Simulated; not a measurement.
Geometry (Å), basis def2-TZVPPD:
```xyz
3

Ca     0.08876    -1.41845    -0.20576
Cl     0.91081     1.02699    -0.79132
Cl    -1.01523     0.64177     1.03340
```

Output of a run of the program:

```
WARN dft: RAYON_NUM_THREADS=1 ignored (pool sized by the plan → 1); use --threads N
Functional definition: HF
integrals: 0.07 GiB planned
416 factors; integrals over basis functions are off by at most 1.4e0 eV
383 factors; integrals over basis functions are off by at most 1.9e1 eV
mean field: 0.38 GiB planned
mean field evaluation 1: about -43423.9917 eV, gradient 8.9e0 eV
mean field evaluation 2: about -43424.7975 eV, gradient 3.6e0 eV
mean field evaluation 4: about -43424.9599 eV, gradient 5.1e-1 eV
mean field evaluation 8: about -43423.8752 eV, gradient 6.5e0 eV
mean field evaluation 16: about -43423.8336 eV, gradient 6.6e0 eV
mean field -43424.97229024 eV, -1595.8382971630 hartree, gradient 4.4e-6 eV, S^2 2.025945; 4 other end points of the search recorded, 0 dependent functions left out
19 core orbitals not correlated
reference -43424.97229024 eV, -1595.8382971630 hartree; 9, 7 occupied and 110, 112 virtual orbitals, 383 factors
second order -10.61891865 eV of doubles, -0.00000000 eV of singles
Total energy: -43435.59120889 eV, -1596.2285352255 hartree
```

Q: Write an input that produces this run.

A: This is not unique; one that fits is 
```yaml
crystal:
  periodic: [false, false, false]
  atoms:
    - {symbol: Ca, position_ang: [0.08875885, -1.41844700, -0.20576368]}
    - {symbol: Cl, position_ang: [0.91081076, 1.02699086, -0.79132355]}
    - {symbol: Cl, position_ang: [-1.01523293, 0.64177031, 1.03339847]}
basis:
  gaussian:
    orbitals: def2-TZVPPD.json
    fitting: {mean_field: def2-universal-jkfit, correlation: def2-TZVPPD-RIFIT.json}
magnetization: {spin_polarized: true, initial_magnetization: 2}
correlation: {method: mp2, electrons: outside_noble_gas}
``` A basis named .json is the Basis Set Exchange file of that set.

Keys are those of the program.
